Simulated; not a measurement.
Consider the redistribution: `O[SiH2][Si](O)(Cl)Cl` + `C=[CH][AlH][Cl]` → `C=C[Si](O)(Cl)Cl` + `O[SiH2][AlH][Cl]`.

Gas-phase electronic energies from the program, PBE0-D4/def2-TZVP geometries. CCSD(T)/CBS is the MP2 limit (def2-TZVPP, def2-QZVPP) plus CCSD(T) − MP2 in def2-TZVPP, frozen cores. Functionals use def2-TZVPP. One conformer a species, not always the lowest.

`O[SiH2][Si](O)(Cl)Cl`:

```xyz
10

O     2.038    0.941   -0.384
Si    1.296   -0.332    0.352
Si   -0.982   -0.377   -0.187
O    -1.566    1.121    0.094
Cl   -1.326   -0.888   -2.148
Cl   -1.982   -1.764    0.956
H     1.652    1.810   -0.258
H     1.956   -1.560   -0.145
H     1.397   -0.269    1.837
H    -2.482    1.317   -0.118
```

`C=[CH][AlH][Cl]`:

Z-matrix (Å, degrees):
```
C
C 1 1.335
H 1 1.088 2 121.8
H 1 1.088 2 122.6 3 180.0
Al 2 1.929 1 121.5 3 0.1
H 2 1.090 1 117.1 3 -180.0
Cl 5 2.104 2 116.6 1 -0.2
H 5 1.576 2 125.7 1 179.8
```

`C=C[Si](O)(Cl)Cl`:

Z-matrix (Å, degrees):
```
Si
C 1 1.833
Cl 1 2.049 2 110.8
O 1 1.625 2 108.2 3 -121.3
Cl 1 2.049 2 110.8 3 117.4
C 2 1.330 1 122.2 3 121.2
H 2 1.087 1 118.2 3 -58.7
H 4 0.959 1 118.7 2 179.6
H 6 1.085 2 121.6 1 0.0
H 6 1.086 2 121.7 1 -180.0
```

`O[SiH2][AlH][Cl]`:

Cartesian coordinates in Å:
```
O -1.851 -0.370 -0.034
Si -0.500 0.001 -0.917
Al 1.409 0.153 0.621
Cl 0.758 -0.052 2.625
H -1.759 -0.338 0.920
H -0.310 -1.051 -1.955
H -0.703 1.283 -1.654
H 2.957 0.375 0.394
```

```
  level  ΔE (kJ/mol)
ωB97M-V         -1.0
 B2PLYP          0.3
```

Task: What does CCSD(T)/CBS give? (Estimate.)

Result: Computed: -2.4 kJ/mol. The listed levels differ from it by 1.4, 2.7 kJ/mol.

Largest T1 diagnostic among the species: 0.011.

CCSD(T)/CBS has its own doubt, a few kJ/mol and more with outer-core shells, so smaller differences from it don't rank the levels.

Wall-clock times of runs on species here (8 to 10 atoms): PBE0-D4/def2-TZVPP single point (4 runs), 2.3 to 12 s each on 2 threads, plus one NVIDIA H100 GPU for 2 of the runs; PBE0-D4/def2-TZVP vibrational analysis (3 runs), 77 s to 2.4 min each on 2 threads, plus one NVIDIA H100 GPU for one of the runs. They ran on AMD EPYC 7R13 or Arm Neoverse V1 (where recorded). Some hosts and some GPUs were shared, so the times are rough. The program was a development build.
